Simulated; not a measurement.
Reaction (ligand exchange at the Si–S bond): `[SiH3]S[SiH2]Cl` + `CCO` → `CCO[SiH2]Cl` + `[SiH3]S`

Isolated molecules relaxed with PBE0-D4/def2-TZVP; ΔE leaves out vibrations. CCSD(T)/CBS adds triple-zeta CCSD(T) − MP2 to the extrapolated MP2 energy (def2 sets, frozen cores). DFT in def2-TZVPP. B3LYP here is the variant with VWN-RPA as its local correlation; programs differ in this. Each species was taken in one conformer, which may not be the lowest.

`[SiH3]S[SiH2]Cl`:

Z-matrix (Å, degrees):
```
Si
S 1 2.147
H 1 1.485 2 109.5
H 1 1.482 2 106.2 3 119.3
H 1 1.482 2 110.9 3 -121.2
Si 2 2.118 1 98.1 3 35.5
Cl 6 2.056 2 112.0 1 59.0
H 6 1.479 2 111.2 1 -59.9
H 6 1.478 2 106.7 1 177.7
```

`CCO`:

Z-matrix (Å, degrees):
```
C
C 1 1.513
H 1 1.092 2 110.6
H 1 1.093 2 110.8 3 120.4
H 1 1.095 2 111.1 3 -120.1
O 2 1.413 1 112.9 3 56.8
H 2 1.099 1 110.2 3 -178.8
H 2 1.093 1 110.3 3 -60.9
H 6 0.961 2 108.2 1 58.8
```

`CCO[SiH2]Cl`:

Z-matrix (Å, degrees):
```
C
C 1 1.507
H 1 1.091 2 110.5
H 1 1.092 2 110.7 3 120.1
H 1 1.093 2 110.2 3 -119.9
O 2 1.421 1 109.2 3 -59.5
H 2 1.098 1 110.5 3 179.7
H 2 1.096 1 110.6 3 60.7
Si 6 1.625 2 124.4 1 -170.1
Cl 9 2.058 6 111.1 2 -63.1
H 9 1.475 6 106.9 2 178.6
H 9 1.483 6 111.3 2 54.7
```

`[SiH3]S`:

Cartesian coordinates in Å:
```
Si -0.205 -0.449 0.186
S 1.302 1.023 -0.174
H -1.339 0.107 0.966
H 0.477 -1.507 0.970
H -0.729 -1.017 -1.082
H 0.493 1.842 -0.867
```

```
             level  ΔE (kcal/mol)  difference from CCSD(T)/CBS
            PBE-D4           -6.2                          3.0
         r2SCAN-D4           -8.9                          0.3
           PBE0-D4           -6.8                          2.4
          B3LYP-D4           -9.9                         -0.7
           ωB97X-V           -9.7                         -0.5
           ωB97M-V           -9.5                         -0.3
            B2PLYP          -11.0                         -1.8
               PBE           -7.0                          2.2
             B3LYP          -11.4                         -2.2
    MP2/def2-TZVPP           -9.3                         -0.1
SCS-MP2/def2-TZVPP          -10.7                         -1.5
   CCSD/def2-TZVPP          -11.0                         -1.8
    MP2/def2-QZVPP           -8.8                          0.4
SCS-MP2/def2-QZVPP          -10.3                         -1.1
      HF/CBS(def2)          -14.7                         -5.5
    CCSD/CBS(def2)          -10.0                         -0.8
       CCSD(T)/CBS           -9.2                            0
```

Largest T1 diagnostic among the species: 0.011.

The D4 term adds +1.5 kcal/mol with B3LYP and +0.7 kcal/mol with PBE0; it sums over pairs of atoms, weighted by their polarisabilities, and B3LYP, whose exchange is more repulsive, gets the larger term. In def2-TZVPP, CCSD(T) changes the Hartree–Fock value by +4.1 kcal/mol (the triples alone add +0.8 kcal/mol) and MP2 changes it by +5.0 kcal/mol.

CCSD(T)/CBS has its own doubt, a few kJ/mol and more with outer-core shells, so smaller differences from it don't rank the levels.

Wall times of runs on species here (6 to 12 atoms): PBE-D4/def2-TZVPP single point (4 runs), 1.5 to 4.7 s each; r2SCAN-D4/def2-TZVPP single point (4 runs), 2.9 to 9.5 s each; B97M-V/def2-TZVPP single point (3 runs), 4.8 to 19 s each; wB97M-V/def2-TZVPP single point (4 runs), 6.5 to 22 s each; PBE0-D4/def2-TZVP relaxation (4 runs), 7.5 to 99 s each; CCSD(T)/def2-TZVPP single point (4 runs), 8 s to 6.1 min each. They ran on 2 to 4 threads of Arm Neoverse N1 (where recorded). Some hosts were shared, so the times are rough. The program was a development build.
